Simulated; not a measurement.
# Molecular dynamics of BCl₂H₄N

Input:

```yaml
crystal:
  periodic: [false, false, false]
  atoms:
    - { symbol: B, position_ang: [-0.083559, 0.184194, 0.262839] }
    - { symbol: "N", position_ang: [-0.077686, 0.215711, 1.808485] }
    - { symbol: H, position_ang: [-0.861937, -0.236235, 2.281869] }
    - { symbol: H, position_ang: [0.820498, 0.05173, 2.266481] }
    - { symbol: Cl, position_ang: [1.538475, -0.117005, -0.488519] }
    - { symbol: Cl, position_ang: [-1.546212, -0.606408, -0.460865] }
    - { symbol: H, position_ang: [-0.304294, 1.562065, 0.040121] }
    - { symbol: H, position_ang: [-0.275685, 1.399748, 1.019991] }
basis:
  gaussian: { orbitals: "6-31G*" }
hamiltonian:
  xc: pbe
  dispersion: d4
md:
  timestep: 0.5
  n_steps: 200
  ensemble: nve
  temperature: 100.0
  initial_velocities: maxwell_boltzmann
  seed: 6429
```

Command:

```bash
$ dft run input.yaml --threads 1 --pin off --max-ram 2048MiB --backend cpu --events-out ev --progress --plain --runs-dir out
```

It starts at the highest image of a converged band. Of that band: The profile has 2 maxima (images 4, 6) with wells between them (image 5): this band takes more than one step, which may be the mechanism or a detour left from its start path. Neighbouring images differ by up to 1.7 eV, so the band resolves the path poorly. A vibrational analysis at the climbing image gives one clearly imaginary mode, 1290i cm⁻¹: a first-order saddle point.

Output, in part (step lines, the closing report, with atoms numbered from 0):

```
md step     0: t =     0.00 fs  T =   100.0 K  F+E_penalty+E_count = -27263.70929993 eV  E_kin = 0.077556 eV  conserved = -27263.63174393 eV  (25 SCF iters)
md step     1: t =     0.50 fs  T =    97.3 K  F+E_penalty+E_count = -27263.70718245 eV  E_kin = 0.075477 eV  conserved = -27263.63170544 eV  (30 SCF iters)
md step     2: t =     1.00 fs  T =    90.6 K  F+E_penalty+E_count = -27263.70184802 eV  E_kin = 0.070278 eV  conserved = -27263.63156980 eV  (30 SCF iters)
md step     3: t =     1.50 fs  T =    82.6 K  F+E_penalty+E_count = -27263.69544828 eV  E_kin = 0.064056 eV  conserved = -27263.63139200 eV  (30 SCF iters)
md step     4: t =     2.00 fs  T =    76.7 K  F+E_penalty+E_count = -27263.69074842 eV  E_kin = 0.059490 eV  conserved = -27263.63125872 eV  (30 SCF iters)
md step     5: t =     2.50 fs  T =    75.5 K  F+E_penalty+E_count = -27263.68980435 eV  E_kin = 0.058567 eV  conserved = -27263.63123767 eV  (30 SCF iters)
md step     6: t =     3.00 fs  T =    79.4 K  F+E_penalty+E_count = -27263.69294432 eV  E_kin = 0.061613 eV  conserved = -27263.63133149 eV  (29 SCF iters)
md step     7: t =     3.50 fs  T =    86.7 K  F+E_penalty+E_count = -27263.69872968 eV  E_kin = 0.067254 eV  conserved = -27263.63147575 eV  (30 SCF iters)
[... lines left out ...]
Total energy: -27264.20176874 eV, -1001.9409346616 hartree
Atom 0 at    -0.162864     0.493358    -0.099052 Å, force     0.877555     0.071767     0.212881 eV/Å
Atom 1 at    -0.097302     0.261492     2.113222 Å, force    -3.994008     0.149188     0.351473 eV/Å
Atom 2 at     0.193607    -0.736954     2.129500 Å, force     1.033939     0.903674     0.534325 eV/Å
Atom 3 at     0.345153     1.023467     2.727127 Å, force    -0.096444    -1.907517    -0.904133 eV/Å
Atom 4 at     1.606842    -0.198747    -0.534018 Å, force    -1.797781     0.677688     0.572109 eV/Å
Atom 5 at    -1.573134    -0.618680    -0.467676 Å, force     0.687158     0.469099     0.259008 eV/Å
Atom 6 at    -0.322236     1.728637    -0.290686 Å, force     0.208388    -1.279413     0.404542 eV/Å
Atom 7 at    -1.172453     0.116822     2.528607 Å, force     3.081192     0.915514    -1.430205 eV/Å
Dipole moment:    -0.183568     0.141303     1.090572 e Å
```

The steps, from the saved trajectory:

```
time (fs)  T (K)  potential energy less start (eV)  conserved less start (meV/atom)
        0    100                             0.000                             0.00
        3     79                             0.016                             0.05
        6    116                            -0.012                             0.07
        9    357                            -0.198                             0.10
       12    983                            -0.687                            -0.28
       15   1657                            -1.212                            -0.59
       18   1413                            -1.018                             0.02
       21   1532                            -1.111                            -0.01
       24   1561                            -1.136                            -0.33
       27   1512                            -1.101                            -0.72
       30    947                            -0.656                             0.21
       33   1407                            -1.022                            -1.00
       36    997                            -0.702                            -0.73
       39    467                            -0.283                             0.20
       42    836                            -0.573                            -0.33
       45    815                            -0.551                             0.46
       48    969                            -0.675                            -0.13
       51    828                            -0.564                             0.08
       54   1196                            -0.850                            -0.05
       57   1712                            -1.256                            -0.72
       60   1022                            -0.713                             0.23
       63   1564                            -1.141                            -0.63
       66   1541                            -1.119                            -0.24
       69   1325                            -0.950                            -0.01
       72   1142                            -0.809                            -0.13
       75   1065                            -0.746                             0.35
       78   1438                            -1.040                            -0.33
       81   1375                            -0.988                             0.10
       84   2028                            -1.501                            -0.68
       87   2202                            -1.637                            -0.79
       90   1449                            -1.045                             0.12
       93   1374                            -0.991                            -0.38
       96   1348                            -0.970                            -0.19
       99   1022                            -0.716                            -0.09
```

The run went to its last step. The conserved energy stayed within 1.1 meV per atom of its start (net change 0.16 meV per atom), so the integration is sound. The kinetic energy rose, since the run started high on the potential surface and went downhill. It ends in pieces (BCl2H + H3N), so much of that is their flight and rotation, not heat. A run of 0.1 ps of so small a system gives no equilibrium averages. The orbitals stay closed-shell, which can raise the energy where a bond breaks towards radicals; this wasn't checked here.

Between its relaxed ends the band would form B1–H7, N2–H8 and break H7–H8. These pairs go: B1–H7 1.41 → 1.26 Å, N2–H8 1.44 → 1.16 Å, H7–H8 0.99 → 3.36 Å. In the last frame they stand as after the step (other bonds may differ from the relaxed reactants and products). Also parted: B1–N2 1.55 → 2.23 Å. It ends as BCl2H + H3N. Pairs count as bonded within 1.25 times the sum of covalent radii (0.12 Å more for H–H).

Last frame:

```xyz
8
Properties=species:S:1:pos:R:3
B -0.163 0.493 -0.099
N -0.097 0.262 2.113
H 0.194 -0.737 2.130
H 0.345 1.024 2.727
Cl 1.607 -0.199 -0.534
Cl -1.573 -0.619 -0.468
H -0.322 1.729 -0.291
H -1.173 0.117 2.529
```

Run time: 5.5 min on 1 thread of Intel(R) Xeon(R) Platinum 8488C (Sapphire Rapids), with other jobs on the host, peak memory 0.12 GiB.
